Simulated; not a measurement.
Reactions of C$_{2}$H$_{7}$FInNS (`C[N](C)[In]([F])[SH]`).

Calculated with an electronic-structure code (gas phase, PBE0-D4/def2-TZVP geometries, no zero-point term in ΔE). CCSD(T)/CBS adds triple-zeta CCSD(T) − MP2 to the extrapolated MP2 energy (def2 sets, frozen cores). This one scheme is used for every species, atoms too. No spin–orbit coupling; open shells (•) take unrestricted orbitals. Spin–orbit coupling would lower the free atoms: a little for C, F, S; strongly for In. def2 core potentials past Kr. Bonds to In are less sure, by a few kJ/mol each and by 10 to 20 or more in all where they break to atoms, as the def2 sets lack core-valence functions. One conformer a species, not always the lowest.

```
                                                         reaction  MP2/CBS(def2) (kJ/mol)
       `C[N](C)[In]([F])[SH]` + H₂S → `[F][In]([SH])[SH]` + `CNC`                     -76
           `C[N](C)[In]([F])[SH]` + H₂ → `C[N](C)[InH][SH]` + H–F                      42
      `C[N](C)[In]([F])[SH]` + H₂O → `C[N](C)[In]([OH])[F]` + H₂S                      72
     `C[N](C)[In]([F])[SH]` + CH₃OH → `C[O][In]([F])[SH]` + `CNC`                      -4
       `C[N](C)[In]([F])[SH]` + H₂O → `[OH][In]([F])[SH]` + `CNC`                      -7
        `C[N](C)[In]([F])[SH]` → 2 C• + F• + 7 H• + In• + N• + S•                    4555
                 `C[N](C)[In]([F])[SH]` → `[F][InH][SH]` + `C=NC`                     134
  `C[N](C)[In]([F])[SH]` + `CC` → `C[CH2][In]([SH])[N](C)C` + H–F                      74
`C[N](C)[In]([F])[SH]` + `CNC` → `C[N](C)[In]([SH])[N](C)C` + H–F                      49
     `C[N](C)[In]([F])[SH]` + HCl → `C[N](C)[In]([SH])[Cl]` + H–F                     -69
```

Task: Give the CCSD(T)/CBS values in the same order. (Estimate.)

Result: Computed: -77, 38, 69, -8, -11, 4489, 117, 80, 57, -63 kJ/mol.

Largest T1 diagnostic: 0.016, for `C[O][In]([F])[SH]`.

Wall times of runs on species here (2 to 21 atoms): PBE0-D4/def2-TZVP relaxation (19 runs), 0.15 s to 3.4 min each on 2 to 4 threads, plus one NVIDIA H100 GPU for 6 of the runs; PBE0-D4/def2-TZVP vibrational analysis (12 runs), 0.15 s to 2 min each on 2 to 4 threads. They ran on various AMD EPYC, Arm Neoverse and Intel Xeon processors (where recorded). Some hosts and some GPUs were shared, and the program was a development build.
